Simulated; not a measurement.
Neutral moscovium inside a hard spherical wall (all orbitals vanish at R), configuration held at [Rn] 5f14 6d10 7s2 7p3 and not refilled when levels cross. Calculated with a radial shooting solver on a logarithmic mesh with Libxc functionals: scalar-relativistic Kohn-Sham, LDA (Slater exchange, VWN5 correlation), spin-polarised, spherical densities, point nucleus; open shells are filled with parallel spins first (spin-orbit coupling, left out, can overturn this in heavy ions). Eigenvalues in eV for spin up, with the zero of energy where the potential of the charges vanishes at infinity; a dash marks a level that is unbound or too diffuse for the functional's potential to be trusted. A positive occupied level is held by the wall or, in an anion where self-interaction has pushed it up, behind a barrier. The pressure on the wall is -dE/dV.

R (bohr)  E (hartree)  kinetic (hartree)    e(6p)    e(6d)    e(7s)   e(7p)  e(7d, empty)  e(6f, empty)  pressure (GPa)
free      -50632.6436          70657.239  -85.837  -21.782  -19.380  -4.898             -             -               0
20        -50632.6436          70657.242  -85.837  -21.782  -19.380  -4.898         0.586         1.461        < 0.0001
7         -50632.6247          70657.373  -85.139  -21.109  -18.775  -4.285         3.964         7.703            1.03
5         -50632.4471          70658.282  -82.509  -18.644  -16.607  -1.254        11.612        14.314            22.7
4         -50631.9084          70660.906  -78.276  -14.799  -12.929   4.945        24.218        22.346             153
2         -50603.5635          70775.991  -16.014   54.372   88.646  158.55        235.65        129.25           41100
1.5       -50521.4092          71068.828   84.944   185.68   314.75  450.61        574.71        304.13          346000

Timing: 7 timed runs behind this needed 0.37 to 0.46 s of wall time each (median 0.41 s), on one thread (processor not recorded).
